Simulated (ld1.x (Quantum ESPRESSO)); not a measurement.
## Building the RRKJ potential for Np (Z = 93) (PBE, scalar-relativistic).

- Element: Np (Z = 93)
- Generator: ld1.x (Quantum ESPRESSO) 7.5
- Type: norm-conserving RRKJ (Kleinman–Bylander form)
- Functional: PBE
- Relativity: scalar-relativistic
- Frozen core: [Rn]
- Valence charge: 7
- Reference configuration: 5f3.5 6d1.5 7s2 7p0
- Partial waves: 7p (bound, empty): rc 4.20 bohr; 6d (bound): rc 4.10 bohr; 5f (bound): rc 0.95 bohr; 7s (bound): rc 3.70 bohr
- Local potential: the s channel
- Core correction: Bessel-smoothed model core, default radius (core density twice the valence density)
- rho0: 0.02

All-electron outer shells of the reference configuration (PBE, scalar-relativistic, ld1.x):

```csv
shell,level (eV),outermost node (bohr),outermost maximum (bohr)
6s,-51.40,0.76,1.31
6p,-25.07,0.87,1.58
5f,-5.85,0.43,1.00
7s,-4.50,1.70,3.38
6d,-2.67,1.04,2.29
7p,-1.18,2.15,4.79
```

**Question.** Is a potential produced?

**Answer.** No. ld1.x (Quantum ESPRESSO) 7.5 stopped with "compute_phi: phi has nodes before r_c": the RRKJ expansion in Bessel functions gave a pseudo-wave with a node inside its radius. Before that it printed "This function has    1 nodes for 0 < r <    4.231".

The run behind this lasted 0.2 s of wall time on one thread (processor not recorded).
